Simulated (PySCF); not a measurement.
Compound: Cu(py)(N(SiH3)2), C5H11CuN2Si2 (singlet state).
Geometry (PBE0-D3(BJ)/def2-SVP, Å), atoms numbered from 1 in this order:
```
atom  x, y, z in Å
Cu1   -0.054    0.008   -0.670
N2    -0.023   -0.008    1.238
C3     1.139   -0.113    1.901
C4     1.207   -0.120    3.288
C5     0.028   -0.013    4.020
C6    -1.178    0.096    3.332
C7    -1.160    0.093    1.943
H8     2.042   -0.194    1.291
H9     2.177   -0.207    3.782
H10    0.047   -0.014    5.112
H11   -2.129    0.181    3.860
H12   -2.084    0.175    1.366
N13   -0.084    0.013   -2.511
Si14  -0.026    1.540   -3.294
Si15  -0.027   -1.511   -3.300
H16    1.249    1.794   -4.055
H17   -0.140    2.652   -2.289
H18   -1.138    1.748   -4.288
H19   -1.137   -1.712   -4.298
H20   -0.145   -2.627   -2.299
H21    1.250   -1.765   -4.058
```

Computed at PBE0/pcSseg-1 (pcSseg-2 on Cu) (PySCF, non-relativistic), with Q(63Cu) = −0.22 b, Q(14N) = 0.02044 b: Cu1, 63Cu (I = 3/2): χzz = 53.38 MHz, η = 0.395; N2, 14N (I = 1): χzz = -3.429 MHz, η = 0.218; N13, 14N (I = 1): χzz = -2.315 MHz, η = 0.426.

Q: Find the zero-field quadrupole resonance frequencies of 63Cu at Cu1.

A: From ν = (|χ|/2)√(1 + η²/3): ν = 27.37 MHz (copper bonded to 2 N).

Q: Where would the pure quadrupole (NQR) lines of 14N at N2 fall for the rigid, isolated species?

A: From ν± = (3/4)|χ|(1 ± η/3) and ν0 = |χ|η/2: ν+ 2.758 MHz, ν− 2.385 MHz, ν0 0.373 MHz (nitrogen bonded to 2 C and Cu).

Q: Find the zero-field quadrupole resonance frequencies of 14N at N13.

A: From ν± = (3/4)|χ|(1 ± η/3) and ν0 = |χ|η/2: ν+ 1.983 MHz, ν− 1.490 MHz, ν0 0.493 MHz (nitrogen bonded to Cu and 2 Si).

In a crystal, neighbours and librations shift these lines. With so small a basis the couplings can be 20 % off. Field gradients at transition-metal nuclei can change strongly with the functional.

Cost: the PBE0/pcSseg-1 Cu:pcSseg-2 NMR shielding run behind this (21 atoms in its input) took 62 s (wall time) on 2 threads of Intel Xeon 6975P-C, with a peak memory of 2.3 GiB. The host was shared with other jobs, which can slow a run.
